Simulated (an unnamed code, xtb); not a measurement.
One start relaxed at several levels (xtb for GFN2-xTB, else the unnamed code in def2-TZVP; the unnamed code runs restricted): Ge2H8Si (intended: SMILES [GeH3][SiH2][GeH3]), force-field geometry of the drawing.

```xyz
11

Ge    -0.7460     1.4172    -1.0550
Si     0.8777    -0.1068    -0.4319
Ge     0.1105    -1.3398     1.3677
H     -0.2390     2.2480    -2.2613
H     -2.0368     0.6562    -1.4514
H     -1.0474     2.3600     0.1377
H      2.1030     0.6101    -0.0491
H      1.1635    -1.0078    -1.5581
H     -1.1842    -2.0883     0.9603
H     -0.1949    -0.3846     2.5495
H      1.1936    -2.3642     1.7916
```
Charge 0, spin multiplicity 1.

Bonds are judged by distance (1.2 times the sum of covalent radii, 1.32 for bridging hydrogen, 1.5 where pieces are held stiffly; atoms across a flat four-ring of two O, N, S or halogen bridges, and doubly bridged s-block atoms, are not joined).

| level | first stationary point | lowering from it (kcal/mol) | final structure | point group | Ge–Si bonds (Å) | Ge–H bonds (Å) | Si–H bonds (Å) | lowest mode (cm⁻¹) | rough cost (core-s, shared machine) |
|---|---|---|---|---|---|---|---|---|---|
| GFN2-xTB | very flat minimum (lowest mode 13 cm⁻¹; its symmetry is not resolved) | 0.0 | same bonds | C2v | 2.337 | 1.500 | 1.466 | 13 | - |
| PBE-D3(BJ) | minimum | 0.0 | same bonds | C2v | … | … | … | 68 | 300 |

Task: Estimate the withheld PBE-D3(BJ) entries.

Result: 
- PBE-D3(BJ), Ge–Si bonds (Å): 2.388
- PBE-D3(BJ), Ge–H bonds (Å): 1.548
- PBE-D3(BJ), Si–H bonds (Å): 1.498
